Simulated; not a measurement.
Results of a calculation; reference values are marked as such.
Effect of the nuclear size on neutral darmstadtium, [Rn] 5f14 6d9 7s1. Level of theory: Dirac Kohn-Sham, PBE, spin-unpolarised, spherical densities, finite nucleus; open shells fill j = l - 1/2 first; Fermi nuclear charge, rms radius 6.05 fm (a radial shooting solver on a logarithmic mesh with Libxc functionals). The rms radius is varied about that value; shifts are against it.

| rms radius (fm) | total energy shift (eV) | density at nucleus (e/bohr^3) | 1s1/2 shift (meV) | 2s1/2 shift (meV) | 6s1/2 shift (meV) | 6p1/2 shift (meV) | 7s1/2 shift (meV) | 6d5/2 shift (meV) | 7p1/2 (empty) shift (meV) |
|---|---|---|---|---|---|---|---|---|---|
| 5.332 | -494 | 3.263e+07 | -178000 | -37000 | -178 | -23.8 | -18.4 | 3.33 | -0.631 |
| 5.5075 | -374 | 3.171e+07 | -135000 | -28000 | -135 | -18.0 | -13.9 | 2.52 | -0.479 |
| 6.0522 | 0 | 2.917e+07 | 0.000 | 0.000 | 0.000 | 0.000 | 0.000 | 0.000 | 0.000 |
| 6.3609 | 214 | 2.792e+07 | 77000 | 16000 | 76.9 | 10.3 | 7.96 | -1.44 | 0.276 |
| 7.5168 | 1030 | 2.407e+07 | 369000 | 76600 | 368 | 49.8 | 38.0 | -6.92 | 1.33 |

Slopes of the eigenvalues against <r^2> in GHz/fm^2, as finite differences over the two radii next to the reference (eigenvalue slopes, not the field-shift constants of lines): 1s1/2 5050000, 2s1/2 1050000, 6s1/2 5050, 6p1/2 677, 7s1/2 523, 6d5/2 -94.7, 7p1/2 (empty) 18.0.

Time and hardware: 5 timed runs behind this took 0.22 s of wall time each, on one thread (processor not recorded).
